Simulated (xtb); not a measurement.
The aim was a calculation of C$_{5}$H$_{7}$O$_{2}$ (SMILES [CH2]C(=O)C=C(C)O), doublet, at a GFN2-xTB geometry, atoms displaced at random by about 0.06 Å a coordinate with GFN2-xTB (xtb).

Input for xtb:
```
$ xtb mol.xyz --gfn 2 --chrg 0 --uhf 1 --ohess --iterations 3 --json

# file mol.xyz
14

C      2.52671034    -0.13513891     0.17842822
C      1.21682609     0.39376197     0.27226142
O      0.92431010     1.41341288     1.08281789
C      0.30461749    -0.52612312    -0.32344068
C     -1.06072746    -0.42418296    -0.36800813
C     -1.77448173     0.69778036     0.38864616
O     -1.92538478    -1.23583980    -1.02891141
H      3.51557004     0.49974144     0.78961866
H      2.82342858    -0.93314873    -0.30456838
H      0.70358473    -1.35634163    -0.82279689
H     -1.31144033     0.75166435     1.32610945
H     -2.78032199     0.53309991     0.23928770
H     -1.48088317     1.71942993    -0.15133619
H     -1.32178371    -1.90948383    -1.44097598
```

It wrote (shortened):

```
          :  Broyden damping             0.4000000          :
          :  net charge                          0          :
          :  unpaired electrons                  1          :
          ...................................................

 iter      E             dE          RMSdq      gap      omega  full diag
   1    -22.4054554 -0.224055E+02  0.502E+00    3.33       0.0  T
   2    -22.3277072  0.777482E-01  0.354E+00    2.24       1.0  T
   3    -22.4179134 -0.902062E-01  0.344E+00    2.68       1.0  T

   *** convergence criteria cannot be satisfied within 3 iterations ***

         #    Occupation            Energy/Eh            Energy/eV
      -------------------------------------------------------------
         1        2.0000           -0.7412553             -20.1706
       ...           ...                  ...                  ...
        14        2.0000           -0.4970757             -13.5261
        15        2.0000           -0.4855471             -13.2124
        16        2.0000           -0.4723336             -12.8529
        17        2.0000           -0.4407096             -11.9923
        18        2.0000           -0.4219064             -11.4807
ERROR STOP

Error termination. Backtrace:
        19        2.0000           -0.4126159             -11.2279
        20        1.0000           -0.3538688              -9.6293 (HOMO)
        21                         -0.2555611              -6.9542 (LUMO)
        22                         -0.1597880              -4.3481
        23                         -0.0517654              -1.4086
        24                          0.0258239               0.7027
        25                          0.0522789               1.4226
       ...                                ...                  ...
        35                          0.5726689              15.5831
      -------------------------------------------------------------
                  HL-Gap            0.0983077 Eh            2.6751 eV
             Fermi-level           -0.3440012 Eh           -9.3607 eV

########################################################################
[ERROR] Program stopped due to fatal error
-3- Single point calculation terminated
-2- xtb_calculator_singlepoint: Electronic structure method terminated
-1- scf: Self consistent charge iterator did not converge
########################################################################

abnormal termination of xtb
```

**Question.** Find the mistake and give the fix.

**Answer.** --iterations 3 is too few SCF cycles. The run doesn't converge: `-1- scf: Self consistent charge iterator did not converge`. Mend: leave the default.
```diff
-$ xtb mol.xyz --gfn 2 --chrg 0 --uhf 1 --ohess --iterations 3 --json
+$ xtb mol.xyz --gfn 2 --chrg 0 --uhf 1 --ohess --json
```
The mended run converges and, as `--ohess` asks, optimises the geometry. It ends at -22.30537 Eh for the relaxed structure, which still has one small imaginary frequency (about 20i cm⁻¹).
